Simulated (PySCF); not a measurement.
Finite-field polarisability of Al⁺ (aluminium, charge +1)

[Ne] 3s2, closed-shell 1S. All numbers are calculated (PySCF 2.14, the non-relativistic Hamiltonian (point nucleus), in aug-cc-pV(T+d)Z with one added diffuse shell each of s, p, d, f type (7s6p5d3f, 71 functions)). Frozen: [Ne]. Energy changes in a uniform field (μhartree):

```csv
axis,F (au),HF,MP2,CCSD,CCSD(T)
x,0.0028,-103.011,-99.359,-97.784,-97.784
x,0.0056,-412.147,-397.537,-391.233,-391.233
```

(1) Derive α along x at CCSD(T) from the two fields.

(2) And the mean polarisability at each level?

The same two fields give the second hyperpolarisability, to two digits from the fit; its basis error is larger: HF 3300, MP2 3200, CCSD 3200, CCSD(T) 3200 au.

Results:

(1) With ΔE = −αF²/2 − γF⁴/24, α = −(16 ΔE(F) − ΔE(2F))/(6F²) = 24.94 bohr³.

(2) HF 26.28, MP2 25.34, CCSD 24.94, CCSD(T) 24.94 bohr³.
